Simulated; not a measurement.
Basis-set extrapolation for C$_{10}$H$_{18}$ (`C1CC[C@H]2CCCC[C@H]2C1`) (PBE0-D4/def2-TZVP geometry, frozen core). Multiplicity 1, RHF reference.

|  | def2-TZVPP | def2-QZVPP |
| --- | --- | --- |
| HF | -389.307792 | -389.325165 |
| MP2 correlation | -1.722845 | -1.828177 |
| CCSD(T) correlation | -1.888277 | not run |

Energies in hartree. Use E(X) = E(∞) + A·exp(−7.88·√X) for Hartree–Fock and E(X) = E(∞) + B·X^(−2.97) for correlation, with X = 3 and 4, and add CCSD(T) minus MP2 of the smaller set to the MP2 limit.

What is the CCSD(T) energy at the basis-set limit?

HF limit: -389.325165 + (-0.017373) × 0.13774 = -389.32756. MP2 limit: -1.828177 + (-0.105332) × 0.74074 = -1.90620. Higher-order term: -1.888277 − (-1.722845) = -0.16543. Total: -391.39919 hartree, 533.3 kJ/mol below CCSD(T)/def2-TZVPP.

Wall time of a run on this molecule: CCSD(T)/def2-TZVPP single point, 2.8 min. It ran on one NVIDIA H100 GPU, with 4 threads of AMD EPYC 7R13. Shared host and GPU; development build.
